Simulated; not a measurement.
The numbers below are computed, except where a source is named.
The neon ion Ne2+, 8 electrons, occupied as [He] 2s2 2p4. Code: a radial shooting solver on a logarithmic mesh with Libxc functionals. Model: non-relativistic Kohn-Sham, TPSS, spin-unpolarised, spherical densities, point nucleus; meta-GGA in the generalised Kohn-Sham scheme.

Unscreened Slater integrals over Kohn-Sham orbitals (eV).

\begin{tabular}{lr}
integral & value \\ \hline
F0(2p,2p) & 30.877 \\
F2(2p,2p) & 14.096 \\
F0(2p,2s) & 30.197 \\
G1(2p,2s) & 18.261 \\
F0(2p,1s) & 43.823 \\
G1(2p,1s) & 5.3416 \\
F0(2s,2s) & 29.831 \\
F0(2s,1s) & 42.185 \\
G0(2s,1s) & 3.2518 \\
F0(1s,1s) & 162.33 \\
\end{tabular}

Derived for the open shells (J is the average intra-shell exchange parameter used in DFT+U). 2p: J = F2/5 = 2.819 eV; in LS coupling 1D lies 6 F2/25 = 3.383 eV above 3P.

The calculation behind this needed 0.07 s of wall time on one thread (processor not recorded).
